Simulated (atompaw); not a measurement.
## Building the PAW (atompaw) potential for zinc (PBE, scalar-relativistic).

zinc (Zn), PAW, made with atompaw 4.2.0.5 (PBE, scalar-relativistic). Core [Ne], reference 3s2 3p6 3d10 4s2 4p0. Waves: 3s (bound): rc 1.20 bohr; 4s (bound): rc 1.05 bohr; 3p (bound): rc 0.75 bohr; 4p (bound, empty): rc 1.10 bohr; 3d (bound): rc 1.25 bohr; 3d channel at 0.5 Ry: rc 1.25 bohr. Local part: ultrasoft scheme with l = 3 at 1 Ry, radius 0.95 bohr. Core correction: smooth core density matched at 0.95 bohr. Augmentation charge: sinc compensation charge, radius 0.95 bohr; PAW radius 1.25 bohr; waves and projectors: custom polynom vanderbiltortho.

Question: Does the generator finish with these settings?

Answer: Yes, a potential is produced.

Question: Estimate the cutoffs (Ry, on a coarse ladder) from which the occupation-weighted sum of valence levels, in a spherical-Bessel basis at the reference potential, stays within 10 and 1 mRy of its value at 400 Ry.

Answer: 110 Ry and 200 Ry.

Question: What does a ghost test show?

Answer: Ghost state, extra bound levels that the all-electron valence spectrum of the same l lacks: s at -80.5 eV. A true bound ghost makes a file unfit for plane-wave use.

Question: Is the overlap operator S = 1 + Σ q|β⟩⟨β| positive definite (Bessel basis up to 400 Ry)?

Answer: Yes: its lowest eigenvalue is 0.38 (p channel).

The atompaw run behind this took 9.3 s (wall time) on one thread (processor not recorded).
